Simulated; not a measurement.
Np3+, 90 electrons, occupied as [Xe] 4f14 5d10 5f4 6p6 7s2 (not the ground configuration).

All-electron calculation, Dirac Kohn-Sham, PBE, spin-unpolarised, spherical densities, point nucleus; open shells are shared between the two j in proportion to 2j + 1. Program: a radial shooting solver on a logarithmic mesh with Libxc functionals.

Energy parts (hartree):
| part | energy |
|---|---|
| total | -28874.1161 |
| kinetic | 35656.0882 |
| electron-nucleus | -74674.7481 |
| Hartree | 10631.6248 |
| exchange-correlation | -487.0810 |

Orbitals (lengths in bohr, moments of r in powers of bohr; <r^-3> diverges for s and p1/2; r(90%) holds 90 % of the orbital's charge):
| orbital | occ. | eigenvalue (hartree) | r(90%) | <r^-3> | <r> |
|---|---|---|---|---|---|
| 1s1/2 | 2 | -4372.269 | 0.0249 | - | 0.01342 |
| 2s1/2 | 2 | -820.9696 | 0.0880 | - | 0.05554 |
| 2p1/2 | 2 | -791.7018 | 0.0762 | - | 0.04493 |
| 2p3/2 | 4 | -643.1517 | 0.0899 | 36750 | 0.05531 |
| 3s1/2 | 2 | -208.9591 | 0.214 | - | 0.1447 |
| 3p1/2 | 2 | -195.7087 | 0.206 | - | 0.1359 |
| 3p3/2 | 4 | -161.3796 | 0.232 | 9158 | 0.1546 |
| 3d3/2 | 4 | -140.5916 | 0.207 | 1632 | 0.1332 |
| 3d5/2 | 6 | -133.6735 | 0.214 | 1248 | 0.1387 |
| 4s1/2 | 2 | -54.58650 | 0.450 | - | 0.3143 |
| 4p1/2 | 2 | -48.60669 | 0.453 | - | 0.3125 |
| 4p3/2 | 4 | -39.60744 | 0.504 | 2430 | 0.3493 |
| 4d3/2 | 4 | -30.14307 | 0.512 | 407.0 | 0.3456 |
| 4d5/2 | 6 | -28.49459 | 0.527 | 302.8 | 0.3565 |
| 4f5/2 | 6 | -16.05101 | 0.534 | 75.21 | 0.3448 |
| 4f7/2 | 8 | -15.61736 | 0.542 | 70.29 | 0.3502 |
| 5s1/2 | 2 | -13.21105 | 0.922 | - | 0.6531 |
| 5p1/2 | 2 | -10.87381 | 0.966 | - | 0.6787 |
| 5p3/2 | 4 | -8.71405 | 1.08 | 581.2 | 0.7573 |
| 5d3/2 | 4 | -5.29825 | 1.23 | 81.14 | 0.8437 |
| 5d5/2 | 6 | -4.97534 | 1.27 | 59.57 | 0.8708 |
| 5f5/2 | 1.71429 | -1.38296 | 1.95 | 7.528 | 1.249 |
| 5f7/2 | 2.28571 | -1.34159 | 1.99 | 6.920 | 1.274 |
| 6s1/2 | 0 | -3.02178 | 1.98 | - | 1.404 |
| 6p1/2 | 2 | -2.30974 | 2.20 | - | 1.544 |
| 6p3/2 | 4 | -1.90831 | 2.47 | 106.0 | 1.738 |
| 6d3/2 | 0 | -1.04937 | 3.29 | 10.39 | 2.264 |
| 6d5/2 | 0 | -1.00831 | 3.40 | 7.599 | 2.339 |
| 7s1/2 | 2 | -0.94913 | 4.26 | - | 3.038 |

The highest occupied level is 7s1/2 at -25.827 eV. The configuration is held as typed, so some empty levels lie below it. The density falls to 0.001 e/bohr^3 at r = 4.44 bohr. Summed over all electrons, <r^2> = 64.65 bohr^2, which gives a Langevin (diamagnetic) susceptibility term of -51.2 x 10^-6 cm^3/mol.

The calculation behind this took 0.25 s of wall time on one thread (processor not recorded).
